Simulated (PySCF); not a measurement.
## Shieldings and the share of exact exchange

Molecule: `[GeH3][GeH3]`, Ge₂H₆.

Atoms are numbered as in `[GeH3:1][GeH3:2]`. Each H is labelled by its parent atom.

GIAO shieldings (ppm, equivalent atoms averaged) in PySCF 2.14.0 with density-fitted response routines on the PBE0-D3(BJ)/def2-SVP geometry, basis pcSseg-2, gas phase, non-relativistic:

| functional | exact exchange (%) | σ(Ge1/Ge2) |
| --- | --- | --- |
| BLYP | 0 | 1577.2 |
| BP86 | 0 | 1599.2 |
| PBE | 0 | 1613.5 |
| PBE0 | 25 | 1663.9 |
| mPW1PW91 | 25 | 1654.1 |
| BHandHLYP | 50 | 1681.4 |
| HF | 100 | 1774.8 |

Q: Fit each shielding as a line in the percentage of exact exchange.

A: σ(Ge1/Ge2) = 1601.9 + 1.75 x (rms 13.2 ppm). The functionals also differ in their semilocal parts, which the line can't hold; Hartree–Fock has no correlation at all.

Q: What does the line predict for B3LYP (20 %), and what does the run give?

A: σ(Ge1/Ge2): 1636.9 predicted, 1620.5 computed ppm.

Time and hardware: 8 timed runs behind this (inputs of 8 atoms) took 16 to 38 s of wall time each (median 25 s), on one thread (processor not recorded). Among them: B3LYP/pcSseg-2 NMR shielding, 16 s; BP86/pcSseg-2 NMR shielding, 38 s. This isn't a like-for-like benchmark.
